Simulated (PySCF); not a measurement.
# At (astatine, neutral) across methods

[Xe] 4f14 5d10 6s2 6p4 7s1, high-spin 4P determinant (an excited configuration). All numbers are calculated (PySCF 2.14, scalar relativity by spin-free X2C-1e, in aug-cc-pVTZ-DK3 (9s8p6d3f, 84 functions)).

| method | E (hartree) | mean ε 6p α (eV) | mean ε 6p β (eV) | mean ε 7s α (eV) | Σ⟨r²⟩ (bohr²) | ⟨S²⟩ |
| --- | --- | --- | --- | --- | --- | --- |
| PBE0 | -22870.69 | -11.164 | -9.635 | -2.349 | 94.23 | 3.753 |
| LDA | -22857.36 | -10.017 | -8.701 | -2.063 | 93.84 | 3.751 |
| PBE | -22871.06 | -9.885 | -8.496 | -1.922 | 94.13 | 3.752 |
| UHF | -22864.42096 | -14.149 | -12.076 | -3.240 | 95.74 | 3.759 |

(1) Estimate the same row for r2SCAN.

Spin-orbit coupling is strong in this species (close to jj coupling), so the high-spin LS determinant is a model state, not a physical level. The outer electron is Rydberg-like, and this basis confines it to a smaller radius and binds it less than a complete one would.

Answers

(1) E (hartree) = -22870.88; mean ε 6p α (eV) = -10.418; mean ε 6p β (eV) = -8.857; mean ε 7s α (eV) = -1.955; Σ⟨r²⟩ (bohr²) = 94.72; ⟨S²⟩ = 3.755.
